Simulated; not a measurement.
Species: neutral beryllium. Configuration: [He] 2s2.

Method: non-relativistic Kohn-Sham, SCAN, spin-unpolarised, spherical densities, point nucleus; meta-GGA in the generalised Kohn-Sham scheme; computed with a radial shooting solver on a logarithmic mesh with Libxc functionals.

Energy parts (hartree):
| part | energy |
|---|---|
| total | -14.65022 |
| kinetic | 14.58398 |
| electron-nucleus | -33.65706 |
| Hartree | 7.16636 |
| exchange-correlation | -2.74349 |

Orbitals (lengths in bohr, moments of r in powers of bohr; <r^-3> diverges for s and p1/2; r(max) is where P^2 peaks):
orbital	occ.	eigenvalue (hartree)	r(max)	<r^-3>
1s	2	-3.99085	0.2663	-
2s	2	-0.21137	2.052	-

The highest occupied level is 2s at -5.752 eV. The electron density at the nucleus is 35.63 e/bohr^3.

Empty levels of this run are not shown, since the potential may be unsettled where no density lies.

Run time: the run behind this took 0.1 s (wall time) on one thread (processor not recorded).
